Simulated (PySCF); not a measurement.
An unknown gives this computed stick spectrum. Method used: PySCF 2.14.0, density-fitted response routines, TDDFT PBE0/def2-SVPD, vertical, gas phase, core orbitals frozen in the response. Geometries: GFN2-xTB, one conformer each.

```json
{"state": "S1", "λ (nm)": "345.1", "f": "0.0000"}
{"state": "S2", "λ (nm)": "333.0", "f": "0.0000"}
{"state": "S3", "λ (nm)": "322.0", "f": "0.074"}
{"state": "S4", "λ (nm)": "269.9", "f": "0.132"}
{"state": "S5", "λ (nm)": "201.7", "f": "0.287"}
{"state": "S6", "λ (nm)": "200.7", "f": "0.0044"}
```

Triplets computed (Tamm–Dancoff): 2.40, 3.13 eV.

Problem. Which structure fits? All have the formula C8H8O.
A. `C=Cc1ccc(O)cc1`
B. `C#CC(C#C)[C@@H]1CCO1`
C. `Cc1cccc(=O)cc1`

Solution. C. Its S1, at 3.59 eV, is the lowest among the candidates; the nearest of the others has S1 at 4.63 eV. S1 is HOMO-1→LUMO (94%). Löwdin shares by element: HOMO carbon 43% or more, oxygen 21% (atoms not listed hold the other 36%); LUMO carbon 65% or more (atoms not listed hold the other 35%). At the same level the other candidates give, for their lowest levels:
- `C=Cc1ccc(O)cc1`: 268 nm (f 0.139); 250 nm (f 0.316); 220 nm (f 0.000); 205 nm (f 0.218); 201 nm (f 0.005); T1 3.08 eV; HOMO -6.16, LUMO -0.91 eV
- `C#CC(C#C)[C@@H]1CCO1`: 192 nm (f 0.005); 186 nm (f 0.001); 185 nm (f 0.018); 182 nm (f 0.010); 180 nm (f 0.001); T1 5.35 eV; HOMO -7.37, LUMO 0.44 eV

Run times: 3 timed runs behind this (TDDFT PBE0/def2-SVPD; inputs of 17 atoms) needed 40 to 55 s of wall time each, on one thread of Arm Neoverse V1 or Arm Neoverse V2. The hosts were shared, so the times are rough.
